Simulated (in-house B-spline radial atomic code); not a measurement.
Atomic self-consistent-field run: No⁺. Level of theory: scalar-relativistic (X2C) r2SCAN, spin-polarised, spherical fractional occupations, Fermi nucleus of rms radius 5.89892 fm; calculated with an all-electron radial atomic-structure program (B-spline basis).

Command:
```bash
python run_scf.py task.json out
```
Settings (nuclear radius in fm, mass in u):
```
Z                102
configuration    [Rn] 5f14 7s1
hamiltonian      x2c
method           r2scan
spin_polarised   True
nucleus          fermi
rms_radius       5.89892
atomic_mass      259.101
speed_of_light   137.035999084
```

Output (hartree, bohr):
```
 radial grid: 80 intervals, B-splines of order 8, outer radius 60 bohr

 iter        energy (Eh)    residual
    1      -36599.163705    2.31e-01
    2      -36599.185109    4.73e-03
    3      -36599.185566    3.00e-03
    4      -36599.185702    1.39e-03
    5      -36599.185441    2.78e-03
    6      -36599.185773    5.92e-05
    7      -36599.185773    5.08e-05
    8      -36599.185773    5.15e-06
    9      -36599.185773    8.80e-07

 total energy                    -36599.18577
 kinetic                           47869.1325
 electron-nucleus                 -97371.3009
 Hartree                           13495.9467
 exchange-correlation               -592.9641

 orbital      occ     eigenvalue          <r>       <r^2>       <1/r>       r_max
 1s up      1.000     -5486.3051    0.0106097  0.00016666     179.561    0.005504
 1s down    1.000     -5486.3045    0.0106097  0.00016666     179.561    0.005504
 2s up      1.000     -1069.7096    0.0475385  0.00275795       43.84     0.04058
 2s down    1.000     -1069.7093    0.0475385  0.00275795       43.84     0.04058
 2p up      3.000      -861.7716    0.0458834  0.00260584     28.6121     0.03506
 2p down    3.000      -861.7714    0.0458834  0.00260584     28.6121     0.03506
 3s up      1.000      -279.4279     0.125207   0.0181271      15.119      0.1167
 3s down    1.000      -279.4280     0.125207   0.0181271      15.119      0.1167
 3p up      3.000      -222.6316     0.131267   0.0201384     11.1641      0.1212
 3p down    3.000      -222.6316     0.131267   0.0201384     11.1641      0.1212
 3d up      5.000      -176.7115     0.121532   0.0172648     9.85479      0.1003
 3d down    5.000      -176.7115     0.121532   0.0172649     9.85479      0.1003
 4s up      1.000       -75.6897     0.269964   0.0824601     6.29687      0.2591
 4s down    1.000       -75.6893     0.269963   0.0824595     6.29689      0.2591
 4p up      3.000       -57.0510     0.293618   0.0980899     4.96115      0.2801
 4p down    3.000       -57.0506     0.293617    0.098089     4.96118      0.2801
 4d up      5.000       -39.6958     0.305512    0.107389     4.35962      0.2843
 4d down    5.000       -39.6954     0.305511    0.107388     4.35964      0.2843
 5s up      1.000       -17.6851     0.548449    0.336475     2.79088      0.5264
 5s down    1.000       -17.6851     0.548452    0.336474      2.7908      0.5264
 5p up      3.000       -11.6705     0.619406    0.430847     2.25227       0.587
 5p down    3.000       -11.6707     0.619387    0.430816      2.2523       0.587
 4f up      7.000       -23.0460     0.294945    0.100872     3.99165      0.2427
 4f down    7.000       -23.0457     0.294943    0.100871     3.99167      0.2427
 5d up      5.000        -5.7182     0.717822    0.585613     1.86549      0.6558
 5d down    5.000        -5.7180     0.717779    0.585553     1.86562      0.6558
 6s up      1.000        -2.6267      1.21464     1.65274     1.13454       1.104
 6s down    1.000        -2.6268      1.21461     1.65203     1.13419       1.104
 6p up      3.000        -1.2470      1.55178     2.72846    0.838602       1.345
 6p down    3.000        -1.2444      1.54149     2.68376    0.842699       1.345
 5f up      7.000        -0.4692       1.0554     1.39044     1.28143      0.7848
 5f down    7.000        -0.4673       1.0501     1.36984     1.28468      0.7845
 7s up      1.000        -0.3738      3.44713     13.3158    0.362526       3.017

 Slater integrals (Eh)
   F0(5f up,5f up)               0.870985
   F2(5f up,5f up)               0.425490
   F4(5f up,5f up)               0.276498
   F6(5f up,5f up)               0.202683
   F0(5f up,5f down)             0.872582
   F2(5f up,5f down)             0.426575
   F4(5f up,5f down)             0.277270
   F6(5f up,5f down)             0.203269
   F0(5f up,7s up)               0.331827
   G3(5f up,7s up)               0.016387
   F0(5f down,5f down)           0.874183
   F2(5f down,5f down)           0.427665
   F4(5f down,5f down)           0.278047
   F6(5f down,5f down)           0.203859
   F0(5f down,7s up)             0.331960
   F0(7s up,7s up)               0.261544
```


One-electron X2C: radii and densities carry no picture-change correction, so inner-shell <1/r> comes out high (for 1s by about 2 % at Z = 33, 5 % at 54, 10 % at 75, 30 % at 118) and <r> low.

The calculation behind this took 0.57 s (wall time) on one thread (processor not recorded).
